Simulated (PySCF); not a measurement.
# Vertical excitation energies

Compound: W(CNH)(CO)5, C6HNO5W (singlet state).
Structure used (PBE0-D3(BJ)/def2-SVP), in Å, numbered top down from 1:
```
atom  x, y, z in Å
W1    -0.0026   -0.0024   -0.3203
C2    -0.0017   -0.0084    1.7901
N3    -0.0017   -0.0127    2.9632
H4     0.0016   -0.0165    3.9642
C5     0.0004    0.0028   -2.3775
O6     0.0031    0.0053   -3.5227
C7     2.0647   -0.0149   -0.3046
O8     3.2087   -0.0206   -0.2933
C9    -2.0703    0.0114   -0.3132
O10   -3.2143    0.0188   -0.3067
C11    0.0122    2.0656   -0.3044
O12    0.0205    3.2095   -0.2956
C13   -0.0163   -2.0689   -0.3192
O14   -0.0236   -3.2129   -0.3168
```

Level of theory: TDDFT CAM-B3LYP/def2-SVPD, vertical, gas phase, core orbitals frozen in the response, def2 core potentials past Kr in PySCF. Spin–orbit coupling is left out.

Q: Predict the UV-vis stick spectrum at this level.

A: 

```tsv
state	E (eV)	ν̃ (cm⁻¹)	f	|μ| (D)	main configurations (H = HOMO, L = LUMO)
S1	3.50	28230	0.0000	0.00	H-1/H→L+1/L+2 (99%)
S2	3.51	28280	0.0000	0.01	H-2→L (54%), H-1/H→L+1/L+2 (44%)
S3	3.60	29070	0.0022	0.40	H-1/H→L (≥65%), H-2→L+1/L+2 (≥24%)
S4	3.60	29070	0.0022	0.40	H-1/H→L (≥65%), H-2→L+1/L+2 (≥24%)
S5	3.69	29750	0.0000	0.00	H-1/H→L+1/L+2 (≥95%)
S6	3.70	29830	0.0000	0.01	H-1/H→L+1/L+2 (53%), H-2→L (45%)
S7	4.00	32270	0.027	1.33	H-1/H→L+1/L+2 (≥79%), H-1/H→L+4 (≥10%)
S8	4.16	33550	0.020	1.13	H-1/H→L+3 (≥43%), H-2→L+1/L+2 (≥32%), H-1/H→L (≥20%)
S9	4.16	33550	0.020	1.13	H-1/H→L+3 (≥43%), H-2→L+1/L+2 (≥33%), H-1/H→L (≥20%)
```

Triplets (Tamm–Dancoff): T1 3.29 eV, H-1/H→L (≥85%), H-1/H→L+3 (≥8%); T2 3.29 eV, H-1/H→L (≥85%), H-1/H→L+3 (≥8%); T3 3.36 eV, H-1/H→L+1/L+2 (68%), H-2→L (30%).

The lowest singlet level (S1/S2) lies at 3.50 eV (354 nm, ultraviolet) and is dark (f under 0.0005). The most intense listed level is S8/S9 at 4.16 eV (298 nm, f = 0.041 summed), 0.66 eV above S1. It is the last of those listed, so stronger ones may follow. S1/S2, S3/S4, S5/S6 and S8/S9 lie within about 0.01 eV of each other in each set; the point group C4v has degenerate representations, and within a degenerate level the listed configurations can mix freely. For S1 the Löwdin share of tungsten is 48% in HOMO and at most 10% in LUMO+1. The listed states span 0.66 eV, and the widest gap between neighbours is 0.30 eV (S6 to S7). Orbital energies (eV): HOMO-3 -12.85, HOMO-2 -7.79, HOMO-1 -7.62, HOMO -7.62, LUMO -0.66, LUMO+1 -0.55, LUMO+2 -0.55. No computed singlet lies in the visible range (380 to 750 nm); the lowest, at 354 nm, stands 0.24 eV above its violet end (3.26 eV). All these states lie below the vertical ionisation energy of 8.01 eV (ΔSCF). Orbitals of the list HOMO-3 to LUMO+2 that lie within 0.01 eV of each other are written together with a slash and their weights summed (≥ marks a lower bound); for degenerate orbitals outside that list single weights are arbitrary. Only the lowest 10 singlets were computed, as vertical energies without vibronic structure. The highest level found (4.27 eV, f 0.0000 so far) is left out, since the window may have cut off a degenerate partner.

Time: 17 min of wall time (with the writing of density and orbital grids); peak memory 1.9 GiB. Hardware: one thread, AMD EPYC (x86_64), no GPU, shared host with 64 logical CPUs at a one-minute load of 56.
